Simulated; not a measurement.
Reaction (redistribution): `C[N](C)[In]([CH3])[Br]` + `[OH][Cd][Cl]` → `[CH3][In]([Cl])[Br]` + `C[N](C)[Cd][OH]`

Calculated with an electronic-structure code (gas phase, PBE0-D4/def2-TZVP geometries, no zero-point term in ΔE). CCSD(T)/CBS is the MP2 limit (def2-TZVPP, def2-QZVPP) plus CCSD(T) − MP2 in def2-TZVPP, frozen cores. Functionals use def2-TZVPP. B3LYP here is the variant with VWN-RPA as its local correlation; programs differ in this. HSE06 is defined as in plane-wave codes. def2 core potentials past Kr. For Br, Cd, In outer-core shells are correlated without core-valence functions, which leaves a few kJ/mol of doubt a bond. Scalar relativity is left out up to krypton. One conformer a species, not always the lowest.

`C[N](C)[In]([CH3])[Br]`:

Z-matrix (Å, degrees):
```
C
N 1 1.439
H 1 1.101 2 111.7
H 1 1.094 2 111.4 3 120.1
H 1 1.101 2 111.7 3 -119.8
C 2 1.439 1 113.2 3 59.9
In 2 2.003 1 122.6 3 -119.9
H 6 1.091 2 111.0 1 180.0
H 6 1.101 2 111.5 1 -59.8
H 6 1.101 2 111.5 1 59.8
C 7 2.129 2 129.7 1 -0.1
Br 7 2.490 2 110.1 1 179.9
H 11 1.090 7 109.0 2 112.8
H 11 1.090 7 109.0 2 -128.5
H 11 1.089 7 110.7 2 -7.8
```

`[OH][Cd][Cl]`:

Cartesian coordinates in Å:
```
O -0.462 -0.016 -1.389
Cd 0.232 -0.228 0.432
Cl 1.071 -0.608 2.499
H -0.841 0.853 -1.542
```

`[CH3][In]([Cl])[Br]`:

Cartesian coordinates in Å:
```
C 0.752 -0.197 -0.837
In -0.641 0.189 0.723
Cl -0.251 1.723 2.427
Br -2.829 -0.915 0.965
H 0.222 -0.577 -1.709
H 1.282 0.722 -1.081
H 1.465 -0.945 -0.488
```

`C[N](C)[Cd][OH]`:

Cartesian coordinates in Å:
```
C -0.627 -1.417 -0.099
N 0.190 -0.290 0.275
C -0.277 0.319 1.494
Cd 0.981 0.861 -1.154
O 2.014 1.872 -2.483
H -0.616 -2.171 0.704
H -1.686 -1.164 -0.279
H -0.243 -1.904 -1.000
H -1.309 0.706 1.437
H 0.371 1.145 1.798
H -0.263 -0.419 2.312
H 1.466 2.462 -3.005
```

```
             level  ΔE (kcal/mol)  difference from CCSD(T)/CBS
       LDA (SPW92)            6.5                         -3.8
            PBE-D4            5.8                         -4.5
         revPBE-D4            5.3                         -5.0
           BLYP-D4            5.4                         -4.9
         r2SCAN-D4            6.5                         -3.8
            B97M-V            6.9                         -3.4
           PBE0-D4            7.4                         -2.9
          B3LYP-D4            6.8                         -3.5
        r2SCANh-D4            7.0                         -3.3
        r2SCAN0-D4            7.8                         -2.5
          HSE06-D4            7.4                         -2.9
      CAM-B3LYP-D4            7.9                         -2.4
           ωB97X-V            8.4                         -1.9
           ωB97M-V            8.3                         -2.0
            B2PLYP            6.9                         -3.4
          PBE-QIDH            8.1                         -2.2
               PBE            5.4                         -4.9
            revPBE            4.8                         -5.5
              BLYP            4.7                         -5.6
            r2SCAN            6.3                         -4.0
              PBE0            7.0                         -3.3
           r2SCANh            6.8                         -3.5
           r2SCAN0            7.6                         -2.7
             HSE06            7.0                         -3.3
             BHLYP            8.1                         -2.2
         CAM-B3LYP            7.4                         -2.9
           LC-ωPBE            8.4                         -1.9
       HF/def2-SVP            9.3                         -1.0
      MP2/def2-SVP            5.6                         -4.7
     CCSD/def2-SVP            6.5                         -3.8
  CCSD(T)/def2-SVP            6.2                         -4.1
    MP2/def2-TZVPP            7.1                         -3.2
SCS-MP2/def2-TZVPP            7.3                         -3.0
   CCSD/def2-TZVPP            8.4                         -1.9
CCSD(T)/def2-TZVPP            7.9                         -2.4
     HF/def2-QZVPP           10.6                          0.3
    MP2/def2-QZVPP            8.6                         -1.7
SCS-MP2/def2-QZVPP            8.7                         -1.6
     MP2/CBS(def2)            9.5                         -0.8
    CCSD/CBS(def2)           10.8                          0.5
       CCSD(T)/CBS           10.3                            0
```

Largest T1 diagnostic among the species: 0.015.

Leaving LDA and LC-ωPBE aside and taking each functional with its dispersion term where it has one, the values, not all of them listed here, spread over 3.4 kcal/mol, from revPBE-D4 to BHLYP-D4. LDA lies +1.1 kcal/mol from PBE without D4. From r2SCAN to r2SCAN0 (25 % exact exchange), in def2-TZVPP and without D4, ΔE moves by +1.3 kcal/mol.

CCSD(T)/CBS has its own doubt, a few kJ/mol and more with outer-core shells, so smaller differences from it don't rank the levels.

Wall-clock times of runs on species here (4 to 15 atoms): BLYP-D4/def2-TZVPP single point (4 runs), 1.4 to 8.1 s each on 2 to 4 threads, plus one NVIDIA H100 GPU for one of the runs; PBE-D4/def2-TZVPP single point (4 runs), 1.6 to 7.5 s each on 2 to 4 threads, plus one NVIDIA H100 GPU for one of the runs; B3LYP-D4/def2-TZVPP single point (4 runs), 2.6 to 18 s each on 2 to 4 threads, plus one NVIDIA H100 GPU for one of the runs; CCSD(T)/def2-SVP single point (4 runs), 1.5 to 21 s each on 2 to 4 threads, plus one NVIDIA H100 GPU for one of the runs; wB97M-V/def2-TZVPP single point (4 runs), 4.8 to 20 s each on 2 to 4 threads, plus one NVIDIA H100 GPU for one of the runs; PBE0-D4/def2-TZVP vibrational analysis (3 runs), 23 s to 3.6 min each on 2 to 4 threads. They ran on AMD EPYC 7R13 or Arm Neoverse V2 (where recorded). Some hosts and some GPUs were shared, and the program was a development build.
